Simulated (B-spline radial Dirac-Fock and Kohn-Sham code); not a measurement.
# Cf⁴⁺: non-radiative channels of the 4d3/2 vacancy

System: californium as Cf⁴⁺ in the configuration 1s2 2s2 2p6 3s2 3p6 3d10 4s2 4p6 4d10 4f14 5s2 5p6 5d10 5f8 6s2 6p6, inside a Watson sphere of charge -4 and radius 2.7 Å (a model of the Madelung potential; inside it an electron's potential energy is raised by 21.3 eV).

Input of the calculation (task.json; shells as n, l, electrons):

```json
{"items": [{
  "Z": 98,
  "q": 4,
  "cfg": [[1, 0, 2], [2, 0, 2], [2, 1, 6], [3, 0, 2], [3, 1, 6], [3, 2, 10], [4, 0, 2], [4, 1, 6], [4, 2, 10], [4, 3, 14], [5, 0, 2], [5, 1, 6], [5, 2, 10], [5, 3, 8], [6, 0, 2], [6, 1, 6]],
  "A": 251,
  "rrms": 5.8435,
  "watson": [-4, 2.7],
  "do": ["binding", "quiet", "decay"],
  "holes": ["K", "L1", "L2", "L3", "M1", "M2", "M3", "M4", "M5", "N1", "N2", "N3", "N4", "N5", "N6", "N7"]
}]}
```

Run with: `python xray_run.py task.json out`

These are calculated numbers from a radial finite-basis atomic code; the model is a relativistic independent-particle model: LDA orbitals of the hole state, radiative multipoles to third order, Auger rates from the Coulomb interaction with a continuum orbital, Dirac-Fock energies. Kinetic energies are configuration averages from the vacuum level; the two-hole energies are estimated from single-hole states.

| transition | kinetic energy (eV) | width (meV) | share (%) |
| --- | --- | --- | --- |
| N4-N5O6 | 5.47 | 29.4 | 0.5 |
| N4-N5O7 | 7.46 | 38.4 | 0.6 |
| N4-N6O2 | 53.34 | 775 | 12.8 |
| N4-N7O2 | 68.94 | 110 | 1.8 |
| N4-N6O3 | 138.9 | 878 | 14.5 |
| N4-N7O3 | 154.9 | 57.1 | 0.9 |
| N4-N6O4 | 259.8 | 876 | 14.4 |
| N4-N6O5 | 272.7 | 915 | 15.1 |
| N4-N7O4 | 275.3 | 925 | 15.3 |
| N4-N7O5 | 288.7 | 38.3 | 0.6 |
| N4-N6P1 | 351.6 | 174 | 2.9 |
| N4-O1O4 | 378.7 | 81.4 | 1.3 |
| N4-N6P2 | 379.6 | 137 | 2.3 |
| N4-N6P3 | 396.5 | 139 | 2.3 |
| N4-N6O6 | 403.7 | 53.1 | 0.9 |
| N4-N6O7 | 405.4 | 49.3 | 0.8 |
| N4-O2O4 | 460.4 | 59.9 | 1.0 |
| N4-O3O4 | 542.2 | 122 | 2.0 |
| N4-O4O4 | 661.9 | 81.3 | 1.3 |
| N4-O4O5 | 674.4 | 158 | 2.6 |
| N4-O4P3 | 795.8 | 20.5 | 0.3 |
| N4-O4O6 | 804.6 | 52.2 | 0.9 |
| N4-O4O7 | 805.7 | 72.6 | 1.2 |

Coster-Kronig rates are the weakest part of this model and often come out 1.5 to 2.5 times too large. The listed channels hold 96 % of the non-radiative rate. Summed by principal shells, of 6.06 eV in all: NNO 78.5 %, NOO 12.5 %, NNP 7.9 %, NOP 1.0 %.
